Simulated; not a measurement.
Geometry optimisation, DFT PBE-D3(BJ), scalar-relativistic, plane waves, PAW.

The input (input.yaml):

```yaml
accuracy: low
crystal:
  lattice:
    - [7.50311, 0.0, 0.0]
    - [0.0, 7.50311, 0.0]
    - [0.0, 0.0, 7.50311]
  atoms:
    - { symbol: H, position: [0.8444552, 0.9736383, 0.0700511] }
    - { symbol: H, position: [0.887516, 1.0234981, -0.0028355] }
    - { symbol: H, position: [0.3872614, 0.4787553, 0.3381817] }
    - { symbol: H, position: [0.4473373, 0.4058299, 0.365116] }
    - { symbol: H, position: [0.3138223, 0.2125817, 0.7146438] }
    - { symbol: H, position: [0.306829, 0.2187285, 0.6168379] }
    - { symbol: H, position: [0.4899258, 0.7022182, 0.5112787] }
    - { symbol: H, position: [0.5610885, 0.6783154, 0.5746602] }
    - { symbol: H, position: [0.1184768, 0.3641119, 0.7818883] }
    - { symbol: H, position: [0.1554741, 0.4240865, 0.7134272] }
    - { symbol: H, position: [0.2110594, 0.6861092, 0.2624589] }
    - { symbol: H, position: [0.2928989, 0.6604198, 0.2145524] }
    - { symbol: F, position: [0.6734635, 0.1804839, 0.8283051] }
    - { symbol: H, position: [0.5757511, 0.1034329, 0.8255641] }
    - { symbol: F, position: [-0.0127486, 0.7218597, 0.4318504] }
    - { symbol: H, position: [0.0900864, 0.6544148, 0.4510394] }
    - { symbol: F, position: [0.0834347, 0.0441873, 0.483563] }
    - { symbol: H, position: [-0.0299884, -0.0036445, 0.5019863] }
    - { symbol: F, position: [0.6648641, 0.0981765, 0.2237257] }
    - { symbol: H, position: [0.679179, 0.2179171, 0.2545372] }
    - { symbol: F, position: [0.6956874, 0.7690607, -0.0354563] }
    - { symbol: H, position: [0.6921086, 0.6742746, 0.0451343] }
    - { symbol: F, position: [0.3433783, 0.6128024, 0.9354838] }
    - { symbol: H, position: [0.2501576, 0.5597282, 0.8723559] }
basis:
  ecutwfc: 420.0
kpoints:
  mp_grid: { grid: [1, 1, 1] }
hamiltonian:
  xc: pbe
  dispersion: d3bj
scf:
  occupations: { method: fermi_dirac, width: 0.05 }
  lower_state_search: "off"
relax:
  f_tol: 0.3
  max_steps: 15
  adjacent_minimum: "off"
```

Run as:

```bash
$ dft run input.yaml --threads 1 --pin off --max-ram 3072MiB --backend cpu --events-out ev --progress --plain --runs-dir out
```

Q: Where does it end, and by what steps?

A: The run ended unconverged. Limits of this set-up: coarse k mesh, low accuracy level. After 14 steps the energy has fallen by 2.177 eV; H22 moved furthest, 1.64 Å.

| step | energy less start (eV) | largest force component (eV/Å) | accepted |
| --- | --- | --- | --- |
| 0 | 0.0000 | 0.572 | yes |
| 1 | -0.6281 | 0.738 | yes |
| 2 | -0.8944 | 0.689 | yes |
| 3 | -1.0404 | 0.804 | yes |
| 4 | -1.2081 | 1.146 | yes |
| 5 | -1.3910 | 1.092 | yes |
| 6 | -1.5507 | 0.843 | yes |
| 7 | -1.6954 | 0.800 | yes |
| 8 | -1.8085 | 0.916 | yes |
| 9 | -1.9002 | 0.795 | yes |
| 10 | -1.9760 | 0.869 | yes |
| 11 | -2.0495 | 0.764 | yes |
| 12 | -2.1078 | 0.434 | yes |
| 13 | -2.1516 | 0.367 | yes |
| 14 | -2.1767 | 0.624 | yes |

```xyz
24
Lattice="7.5031 0.0000 0.0000 0.0000 7.5031 0.0000 0.0000 0.0000 7.5031" Properties=species:S:1:pos:R:3
H 7.387 7.587 0.578
H 7.798 7.634 -0.069
H 3.108 3.223 2.160
H 3.111 2.588 2.581
H 3.054 1.124 5.161
H 2.413 0.986 4.786
H 3.958 5.766 3.672
H 4.228 5.127 4.004
H 0.829 3.272 6.067
H 1.015 3.537 5.381
H 1.758 6.207 2.018
H 1.820 5.457 1.903
F 4.626 0.910 7.311
H 4.712 0.018 6.952
F -0.071 5.560 3.670
H 0.603 5.560 3.008
F 0.068 0.729 3.887
H -0.253 -0.175 3.863
F 4.321 0.194 2.262
H 4.451 0.577 1.395
F 4.858 6.017 -0.950
H 4.088 5.462 -0.805
F 2.844 4.504 7.073
H 2.217 4.127 6.465
```

Run time: 23 s on 1 thread of AMD EPYC 7B13 (Zen 3) (shared host), peak memory 0.47 GiB.
